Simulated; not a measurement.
Reactions of C$_{2}$H$_{9}$AsSi (`C[SiH2]C[AsH2]`).

Computed with an electronic-structure code on PBE0-D4/def2-TZVP structures; ΔE is electronic, products minus reactants. CCSD(T)/CBS is the MP2 limit (def2-TZVPP, def2-QZVPP) plus CCSD(T) − MP2 in def2-TZVPP, frozen cores. This one scheme is used for every species. DFT in def2-TZVPP. Elements past krypton have def2 core potentials. For As, In outer-core shells are correlated without core-valence functions, which leaves a few kJ/mol of doubt a bond. Scalar relativity is left out up to krypton. Each species was taken in one conformer, which may not be the lowest.

| reaction | CCSD(T)/CBS(def2) (kJ/mol) |
| --- | --- |
| `C[SiH2]C[AsH2]` + `C=N` → `C=NC[SiH2]C` + `[AsH3]` | 33 |
| `C[SiH2]C[AsH2]` + `C=C[SiH3]` → `C=C[SiH2][AsH2]` + `C[SiH2]C` | ? |
| `C[SiH2]C[AsH2]` + NH₃ → `N[AsH2]` + `C[SiH2]C` | 16 |
| `C[SiH2]C[AsH2]` + CH₄ → `CC[SiH2]C` + `[AsH3]` | 30 |
| `C[SiH2]C[AsH2]` + `[NH2][InH2]` → `C[NH][InH2]` + `[SiH3]C[AsH2]` | 82 |
| `C[SiH2]C[AsH2]` + `CC(=N)S` → `C/N=C(\C)S` + `[SiH3]C[AsH2]` | ? |

Problem. Fill in the missing values. (Best estimate.)

Solution. Computed: `C[SiH2]C[AsH2]` + `C=C[SiH3]` → `C=C[SiH2][AsH2]` + `C[SiH2]C`: -63.4 kJ/mol; `C[SiH2]C[AsH2]` + `CC(=N)S` → `C/N=C(\C)S` + `[SiH3]C[AsH2]`: +70.4 kJ/mol.

Largest T1 diagnostic: 0.016, for `C[NH][InH2]`.

Wall times of runs on species here (4 to 14 atoms): PBE0-D4/def2-TZVPP single point (16 runs), 0.25 to 5.5 s each; PBE0-D4/def2-TZVP vibrational analysis (13 runs), 1.7 s to 3.5 min each. They ran on 2 to 4 threads of various AMD EPYC, Arm Neoverse and Intel Xeon processors (where recorded). Some hosts were shared with other jobs. The program was a development build.
